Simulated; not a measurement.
Species: Mt0.5+. Configuration: [Rn] 5f14 7s2 6d(up 3.5, down 3) (fractional occupations, a model configuration). All-electron calculation, scalar-relativistic Kohn-Sham, r2SCAN, spin-polarised, spherical densities, finite nucleus; meta-GGA in the generalised Kohn-Sham scheme; Fermi nuclear charge, rms radius 6.02 fm (estimated from 0.836 A^(1/3) + 0.57 fm). Program: a radial shooting solver on a logarithmic mesh with Libxc functionals.

Normalised radial functions P(r) = r R(r), r in bohr:

```
   r/bohr * 6d up (the largest magnitude, 0.811, reaches the edge; | marks zero)
 0.001004                             *
 0.001178                             *
 0.001371                             *
 0.001609                             *
 0.001873                             *
  0.00218                             *
 0.002559                             *
 0.002979                             *
 0.003496                             *
  0.00407                             *
 0.004776                             *
  0.00556                             *
 0.006524                             *
 0.007595                             *
 0.008842                             *
  0.01038                             *
  0.01208                             *
  0.01418                             |*
   0.0165                             |*
  0.01937                             |*
  0.02255                             | *
  0.02646                             | *
   0.0308                             |  *
  0.03586                             |   *
  0.04208                             |    *
  0.04899                             |    *
  0.05749                             |     *
  0.06692                             |     *
  0.07853                             |     *
  0.09143                             |    *
   0.1073                             |  *
   0.1249                             *
   0.1454                         *   |
   0.1706                      *      |
   0.1986                    *        |
   0.2331                     *       |
   0.2714                        *    |
   0.3185                             *
   0.3708                             |     *
   0.4351                             |          *
   0.5065                             |            *
   0.5897                             |          *
    0.692                             |   *
   0.8056                         *   |
   0.9453                *            |
    1.101        *                    |
    1.291    *                        |
    1.503  *                          |
    1.764   *                         |
    2.054      *                      |
    2.391          *                  |
    2.806               *             |
    3.267                   *         |
    3.834                      *      |
    4.463                         *   |
    5.237                           * |
    6.097                            *|
    7.155                             *
    8.329                             *
```

6d up: eigenvalue -10.775 eV, 3 radial nodes at r = 0.123, 0.315, 0.752 bohr, <r> = 1.91 bohr, 90 % of the charge inside 2.93 bohr.

The calculation behind this took 0.44 s on one thread (processor not recorded).
